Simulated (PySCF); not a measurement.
C2H6Te2.
Numbering: `[CH3:1][Te:2][Te:3][CH3:4]` (hydrogens: H5, H6, H7 on C1; H8, H9, H10 on C4)

Theory: PySCF, PBE0-D3(BJ)/def2-SVP geometry optimisation, gas phase, def2 core potentials past Kr.

Task: What internal coordinates does the optimisation give?

Result: 
| bond | length (bohr) |
| --- | --- |
| C1–Te2, Te3–C4 | 4.089 |
| Te2–Te3 | 5.101 |
| C1–H5 and 5 like bonds | 2.074 |

Bonds in one row agree within 0.02 bohr and their mean is given. A selection of angles:
| angle | degrees |
| --- | --- |
| Te2–C1–H5 | 106.9 |
| Te2–C1–H6 | 109.8 |
| H5–C1–H6 | 109.9 |
| H6–C1–H7 | 110.8 |
| C1–Te2–Te3 | 98.2 |

Dihedral angles: C1–Te2–Te3–C4 86° (synclinal). The mirror-image conformer, all signs reversed, is as good.

Te2 (tellurium bonded to C and Te) is bent (angle 98.2°).

PBE0-D3(BJ)/def2-SVP frequencies: not computed here. One conformer, not necessarily the lowest.

Cost: the PBE0-D3(BJ)/def2-SVP geometry optimisation behind this (10 atoms in its input) needed 53 s of wall time on one thread of Arm Neoverse N1, with a peak memory of 0.45 GiB. The host was shared with other jobs, which can slow a run.
